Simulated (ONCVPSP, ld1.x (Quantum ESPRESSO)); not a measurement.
## Pseudopotentials across the periodic table

Generated with ld1.x 7.5 (TM, RRKJ, ultrasoft, PAW), atompaw 4.2 or ONCVPSP 4.0.1. The cutoff is in Ry: for ld1.x and atompaw files where the sum of valence levels is converged to 10 mRy in a Bessel basis, for ONCV files where the hardest occupied wave has 1 mHa per electron of residual kinetic energy. The error is the largest all-electron minus pseudo excitation energy over each file’s own test configurations (ionisations up to +4, promotions, holes and added fractions of an electron), all of which were solved. The labels leave out finer settings (local radius, basis sizes, second energies), which also bear on the numbers. Spin-polarised tests are not counted. The rows are a selection from randomly drawn settings: files with unsolved tests, undetermined cutoffs or missed reference levels are left out.

A true bound ghost makes a file unfit for plane-wave use even where its test errors are small: the radial tests pick states by their node count and pass the ghost by.

| element | potential | cutoff (Ry) | largest error (meV) | bound ghosts |
| --- | --- | --- | --- | --- |
| Be | ONCV, PBEsol, scalar-relativistic, rc 1.50/1.35/1.60 (spd), local smoothed, core correction yes, reference 2s2, qcut 3.7/5.7/5.9, projectors 1/1/2 | 12 | +11 | none |
| Sc | ONCV, LDA (Perdew-Wang 92), scalar-relativistic, rc 3.40/3.05/1.55 (spd), local smoothed, core correction yes, reference 3d1 4s2, qcut 1.7/3.2/8.4, projectors 1/2/2 | 60 | +36 | s |
| Sb | ONCV, PBEsol, scalar-relativistic, rc 1.35/1.25/1.25 (spd), local d, core correction yes, reference 4s2 4p6 4d10 5s2 5p1, qcut 10.9/10.3/12.2, projectors 2/2/0 | 98 | -16 | none |
| Pb | ultrasoft, PW91, scalar-relativistic, rc 2.15/2.50/1.70 (spd), local smoothed, core correction yes, reference 5d10 6s1 6p3 | 45 | -57 | none |
| Po | TM, PBE, scalar-relativistic, rc 1.45/1.85/1.00 (spd), local d, core correction yes, reference 5d10 6s1.5 6p4.5 | 140 | -254 | s, p |
| No | ONCV, revPBE, scalar-relativistic, rc 2.05/2.60/2.05/0.85 (spdf), local f, core correction yes, reference 5f14 6s2 6p6 7s2, qcut 7.5/6/5.1/15, projectors 2/2/2/0 | 205 | +67 | s, p |

(1) Fill in the row for Al: TM, PBE, non-relativistic, rc 2.15/1.70/1.75 (spd), local smoothed, core correction yes, reference 3s2 3p1.

(2) Fill in the row for Au: ONCV, PBEsol, fully relativistic, rc 1.65/1.10/2.00/1.75 (spdf), local smoothed, core correction no, reference 5s2 5p6 5d10 6s0.75, qcut 6.8/8.4/6.9/7, projectors 3/2/1/2.

(3) Fill in the row for V: ONCV, PBE, fully relativistic, rc 1.40/1.35/1.85/1.60 (spdf), local smoothed, core correction yes, reference 3s2 3p6 3d3 4s2, qcut 9.8/11.2/7.7/7.5, projectors 3/3/3/2.

Results:

(1) cutoff 12 Ry, largest error +16 meV, bound ghosts: none.

(2) cutoff 178 Ry, largest error -427 meV, bound ghosts: s.

(3) cutoff 60 Ry, largest error +81 meV, bound ghosts: none.

Run times: 9 timed runs behind this took 1.6 to 11 s of wall time each (median 2.9 s), on one thread (processor not recorded).
